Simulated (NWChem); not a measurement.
```json
[
 {"": "A", "SMILES": "[SiH3][Si@@H]1O[SiH2][SiH2]1", "formula": "Si4H8O", "geometry optimised at": "PBE0/def2-SVP"},
 {"": "B", "SMILES": "[SiH2]1O[SiH2][SiH2][SiH2]1", "formula": "Si4H8O", "geometry optimised at": "PBE0/def2-SVP"},
 {"": "C", "SMILES": "C1CC(F)(C=1)F", "formula": "C4H4F2", "geometry optimised at": "B3LYP/6-31G* (spherical d)"},
 {"": "D", "SMILES": "C[C@H]1CCO1", "formula": "C4H8O", "geometry optimised at": "B3LYP/6-31G* (spherical d)"}
]
```

### Question
Rank by dipole moment, lowest first, as NWChem gives it at PBE0/def2-TZVP. Flexible species stand in one conformer each, which need not be the lowest.

### Answer
B (0.61 D), A (1.01 D), D (1.82 D), C (2.59 D)
